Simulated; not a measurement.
Results of a calculation; reference values are marked as such.
Ge3+, configuration [Ar] 3d10 4s1.

Code: a radial shooting solver on a logarithmic mesh with Libxc functionals. Model: scalar-relativistic Kohn-Sham, PW91, spin-unpolarised, spherical densities, finite nucleus; Fermi nuclear charge, rms radius 4.0742 fm.

Energy parts (eV):
total: -57066.764
kinetic: 58100.833
electron-nucleus: -136541.525
Hartree: 23527.644
exchange-correlation: -2153.716

Orbitals (lengths in bohr, moments of r in powers of bohr; r(max) is where P^2 peaks):
orbital,occ.,eigenvalue (eV),r(max),<r^4>,<r>
1s,2,-10997.80,0.03073,0.00002275,0.04700
2s,2,-1406.169,0.1760,0.004692,0.2100
2p,6,-1233.372,0.1411,0.003439,0.1837
3s,2,-202.5462,0.5424,0.3253,0.6241
3p,6,-149.7237,0.5430,0.4187,0.6464
3d,10,-63.2330,0.5030,1.034,0.7245
4s,1,-40.5437,1.617,22.82,1.847
4p,0,-30.1447,1.862,43.15,2.154

The highest occupied level is 4s at -40.544 eV. The electron density at the nucleus is 3.209e+04 e/bohr^3 (large components only). The density falls to 0.001 e/bohr^3 at r = 3.04 bohr. Summed over all electrons, <r^2> = 14.73 bohr^2, which gives a Langevin (diamagnetic) susceptibility term of -11.7 x 10^-6 cm^3/mol.

Run time: the calculation behind this took 0.15 s (wall time) on one thread (processor not recorded).
